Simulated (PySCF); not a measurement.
## Exact simulation of a proton spin system

Molecule: `C=C1C[C@H]1Br`, C$_{4}$H$_{5}$Br.

Geometry:
```
atom   x (Å)   y (Å)   z (Å)
  C1   2.323   0.133  -0.081
  C2   1.078  -0.157  -0.423
  C3  -0.010  -1.134  -0.533
  C4  -0.204   0.323  -0.915
 Br5  -1.291   1.469   0.173
  H6   2.697   1.158  -0.149
  H7   3.004  -0.639   0.287
  H8  -0.007  -1.871  -1.344
  H9  -0.482  -1.481   0.394
 H10  -0.320   0.575  -1.974
```

Computed data (PySCF): coordinates at the PBE0-D3(BJ)/def2-SVP level, GIAO PBE0/pcSseg-1 shieldings, J: B3LYP/pcJ-1 (pcSseg-1 on Br) (without the spin–dipole term). Non-relativistic Hamiltonian, single conformer, no solvent.

References, each an isolated molecule treated in the same way: $^{1}$H vs TMS.

Shifts (ppm): H6 6.22, H7 6.04, H8 1.72, H9 1.35, H10 3.15.
Couplings (Hz): H6–H7: 0.7; H6–H8: -3.5; H6–H9: -3.9; H6–H10: -1.5; H7–H8: -2.7; H7–H9: -3.1; H7–H10: -2.4; H8–H9: -12.7; H8–H10: 9.6; H9–H10: 4.6.

The 5-spin Hamiltonian (Zeeman plus full scalar coupling among like nuclei) was diagonalised exactly; lines are Lorentzian, 0.7 Hz wide, and the maxima above 3 % are listed with the tallest set to 100.

(1) Give the $^{1}$H peak list of this spin system at 200 MHz.

(2) And at 400 MHz?

(3) Among coupled protons with different shifts, which pair is furthest from first order, and how does the field change that?

Results:

(1) 
```tsv
Hz	ppm	height
1248.8	6.244	37
1248.1	6.241	41
1247.3	6.237	42
1246.7	6.233	42
1244.6	6.223	73
1244.3	6.222	72
1243.8	6.219	71
1243.4	6.217	73
1241.4	6.207	42
1240.8	6.204	43
1239.9	6.200	42
1239.2	6.196	38
1212.4	6.062	37
1211.8	6.059	38
1209.4	6.047	99
1206.7	6.034	100
1204.2	6.021	39
1203.6	6.018	37
639.2	3.196	29
637.7	3.188	33
636.8	3.184	33
635.2	3.176	35
634.5	3.172	36
633.0	3.165	35
632.1	3.161	35
630.6	3.153	34
629.6	3.148	35
628.1	3.140	36
627.2	3.136	36
625.7	3.128	38
625.0	3.125	39
623.5	3.117	37
622.6	3.113	36
621.1	3.105	32
358.7	1.794	25
356.0	1.780	29
355.2	1.776	29
352.5	1.762	25
349.2	1.746	24
346.0	1.730	55
343.2	1.716	54
342.6	1.713	51
339.8	1.699	35
336.5	1.682	34
333.7	1.669	38
333.0	1.665	38
330.2	1.651	33
281.6	1.408	34
278.4	1.392	41
277.7	1.388	46
277.0	1.385	42
274.6	1.373	42
273.9	1.369	45
273.1	1.366	41
269.9	1.350	36
268.9	1.345	28
265.8	1.329	30
265.0	1.325	33
264.3	1.322	30
261.9	1.310	30
261.2	1.306	32
260.4	1.302	29
257.3	1.286	23
```

(2) 
δ in ppm (height): 6.232 (37), 6.230 (42), 6.228 (43), 6.227 (42), 6.222 (74), 6.221 (72), 6.220 (71), 6.218 (74), 6.213 (42), 6.212 (43), 6.210 (42), 6.208 (38), 6.051 (37), 6.050 (38), 6.043 (100), 6.037 (100), 6.031 (39), 6.029 (37), 3.173 (30), 3.169 (34), 3.167 (34), 3.163 (36), 3.161 (37), 3.157 (35), 3.155 (35), 3.151 (34), 3.149 (35), 3.145 (36), 3.143 (36), 3.139 (38), 3.137 (38), 3.134 (36), 3.131 (35), 3.127 (31), 1.756 (27), 1.749 (31), 1.748 (31), 1.741 (27), 1.732 (27), 1.725 (55), 1.717 (54), 1.709 (33), 1.701 (32), 1.694 (36), 1.692 (36), 1.685 (31), 1.380 (32), 1.372 (38), 1.370 (42), 1.368 (40), 1.362 (40), 1.360 (42), 1.359 (38), 1.351 (34), 1.348 (30), 1.340 (33), 1.338 (36), 1.337 (34), 1.330 (34), 1.329 (36), 1.327 (32), 1.319 (26)

(3) H8 and H9: Δν/J is about 5.8 at 200 MHz (intermediate, with clear roofing) and 11.7 at 400 MHz (close to first order). J in Hz doesn't depend on the field, while Δν in Hz grows in proportion to it.

Relativistic effects, spin–orbit coupling among them, are left out; they matter for Br and for the light atoms bonded to it. Unscaled 3J(H,H) at this level run about 10 % above measured values.

Of two timed runs behind this (inputs of 10 atoms), the shorter took 20 s of wall time and the longer 51 s, on one thread (processor not recorded). Among them: PBE0/pcSseg-1 NMR shielding, 20 s.
